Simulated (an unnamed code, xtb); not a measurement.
One start, two levels: H9Si4 (intended: SMILES [SiH2][SiH]([SiH3])[SiH3]), torsions set: Si3-Si2-Si4-H11 = 180 deg, Si4-Si2-Si3-H8 = 180 deg.

```xyz
13

Si    -2.2774     0.5597     0.7055
Si    -0.3771    -0.2867    -0.2598
Si     1.1643    -1.4608     1.0480
Si     0.6598     1.3300    -1.5727
H     -3.4534    -0.2667     0.9991
H     -2.1503     1.4154     1.8903
H     -0.9411    -1.2899    -1.2020
H      0.5936    -2.5018     1.9084
H      1.8779    -0.5372     1.9385
H      2.1822    -2.1063     0.2125
H     -0.2933     2.0753    -2.3990
H      1.3773     2.3282    -0.7783
H      1.6375     0.7406    -2.4903
```
Charge 0, spin multiplicity 2.

With GFN2-xTB (xtb 6.7.1) the first stationary point (minimum) lies 0.60 kcal/mol below the start; the intended bonds are there; point group C1.

Q: What does B3LYP (VWN5)/def2-TZVP, unrestricted as run in the unnamed code give from the same start?

A: The same connectivity: the first stationary point (minimum) lies 3.56 kcal/mol below the start; the intended bonds are there; point group C1.
Distances (Å): Si1–Si2 2.338, Si1–H5 1.488, Si1–H6 1.487, Si2–Si3 2.360, Si2–Si4 2.354, Si2–H7 1.489, Si3–H8 1.484, Si3–H9 1.484, Si3–H10 1.486, Si4–H11 1.484, Si4–H12 1.484, Si4–H13 1.484; angles (°): Si2–Si1–H5 114.2, Si2–Si1–H6 113.4, H5–Si1–H6 109.1, Si1–Si2–Si3 111.5, Si1–Si2–Si4 110.2, Si1–Si2–H7 107.4, Si3–Si2–Si4 111.1, Si3–Si2–H7 108.1, Si4–Si2–H7 108.4, Si2–Si3–H8 110.3, Si2–Si3–H9 109.7, Si2–Si3–H10 110.9, H8–Si3–H9 108.7, H8–Si3–H10 108.7 (the first ones only). GFN2-xTB: This xTB method has no spin polarisation; the multiplicity only sets the occupations.
B3LYP (VWN5): <S²> = 0.75. Bonds are judged by distance (1.2 times the sum of covalent radii, 1.32 for bridging hydrogen, 1.5 where pieces are held stiffly; atoms across a flat four-ring of two O, N, S or halogen bridges, and doubly bridged s-block atoms, are not joined).
